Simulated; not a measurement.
Results of a calculation; reference values are marked as such.
Species: Hg II. Configuration: [Kr] 4d10 4f14 5s2 5p4 5d10 6s1 6p2 (not the ground configuration).

Code: a radial shooting solver on a logarithmic mesh with Libxc functionals. Model: Dirac Kohn-Sham, PBE, spin-unpolarised, spherical densities, finite nucleus; open shells fill j = l - 1/2 first; Fermi nuclear charge, rms radius 5.4648 fm.

Energy parts (hartree):
part                       energy
total                 -19652.0541
kinetic                22656.0183
electron-nucleus      -49502.2903
Hartree                 7566.7617
exchange-correlation    -372.5439

Orbitals (lengths in bohr, moments of r in powers of bohr):
| orbital | occ. | eigenvalue (hartree) | <r^4> |
|---|---|---|---|
| 1s1/2 | 2 | -3051.007 | 3.998e-07 |
| 2s1/2 | 2 | -541.0751 | 0.00005791 |
| 2p1/2 | 2 | -519.3427 | 0.00003430 |
| 2p3/2 | 4 | -447.7659 | 0.00005385 |
| 3s1/2 | 2 | -129.0704 | 0.002101 |
| 3p1/2 | 2 | -119.2407 | 0.001827 |
| 3p3/2 | 4 | -103.3867 | 0.002546 |
| 3d3/2 | 4 | -87.04927 | 0.001682 |
| 3d5/2 | 6 | -83.65185 | 0.001859 |
| 4s1/2 | 2 | -29.07415 | 0.04679 |
| 4p1/2 | 2 | -24.85170 | 0.04973 |
| 4p3/2 | 4 | -21.02299 | 0.06853 |
| 4d3/2 | 4 | -14.10619 | 0.08090 |
| 4d5/2 | 6 | -13.39193 | 0.08908 |
| 5s1/2 | 2 | -5.14955 | 1.158 |
| 4f5/2 | 6 | -4.48866 | 0.1509 |
| 4f7/2 | 8 | -4.33399 | 0.1595 |
| 5p1/2 | 2 | -3.73744 | 1.591 |
| 5p3/2 | 2 | -3.03965 | 2.291 |
| 5d3/2 | 4 | -1.08908 | 7.179 |
| 5d5/2 | 6 | -1.00747 | 8.278 |
| 6s1/2 | 1 | -0.70020 | 54.41 |
| 6p1/2 | 2 | -0.41812 | 128.8 |
| 6p3/2 | 0 | -0.35334 | 196.9 |

The highest occupied level is 6p1/2 at -11.378 eV. Summed over all electrons, <r^2> = 60.25 bohr^2, which gives a Langevin (diamagnetic) susceptibility term of -47.7 x 10^-6 cm^3/mol. The density falls to 0.001 e/bohr^3 at r = 4.36 bohr.

The calculation behind this took 3.9 s of wall time on one thread (processor not recorded).
